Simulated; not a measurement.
A made-up structure of C2H4ClSi (charge +1), singlet:

```json
{"atom": "C1", "x (Å)": "0.1906", "y (Å)": "1.0185", "z (Å)": "0.0448"}
{"atom": "C2", "x (Å)": "-0.1101", "y (Å)": "-0.3698", "z (Å)": "-0.2553"}
{"atom": "Si3", "x (Å)": "0.6967", "y (Å)": "-2.0312", "z (Å)": "-0.1242"}
{"atom": "Cl4", "x (Å)": "-1.5267", "y (Å)": "-0.7428", "z (Å)": "-1.0925"}
{"atom": "H5", "x (Å)": "0.9930", "y (Å)": "1.1145", "z (Å)": "0.7769"}
{"atom": "H6", "x (Å)": "1.9000", "y (Å)": "-2.4478", "z (Å)": "-0.7525"}
{"atom": "H7", "x (Å)": "0.5286", "y (Å)": "1.4865", "z (Å)": "-0.8962"}
{"atom": "H8", "x (Å)": "-0.0668", "y (Å)": "-2.0443", "z (Å)": "1.1978"}
```

It is relaxed with PBE-D4/def2-SVP and then PBE0-D4/def2-TZVP. Atoms count as bonded within 1.22 times the sum of their covalent radii (H–H: 0.88 Å). The end point is not checked to be a true minimum.

Q: Does its bonding change? (Judge from chemistry; the calculation decides.)

A: Computed: Yes. Formed: Si3–Cl4; broken: none.

Where it ends: The first stage lowers the energy by 3.58 eV in 13 steps. It ends as C₂H₄ClSi ([CH2][C]1[SiH2][Cl]1), total charge +1:
C1  (0.457, 1.112, -0.109)
C2  (0.311, -0.183, -0.166)
Si3  (0.471, -1.962, 0.059)
Cl4  (-1.015, -1.038, -1.241)
H5  (1.243, 1.501, 0.534)
H6  (1.471, -2.683, -0.739)
H7  (-0.153, 1.820, -0.659)
H8  (-0.179, -2.584, 1.219)
(Å)

Labels in which every atom is bracketed show which atoms are joined, not bond orders.

For scale, one of the runs: PBE0-D4/def2-TZVP relaxation, 160 basis functions, launched by `dft run in.yaml --threads 2 --pin off --events-out ev --progress --plain --max-ram 4352MiB`. Hardware: 2 CPU threads of an Arm Neoverse V1, shared host. Wall time about 33 s.
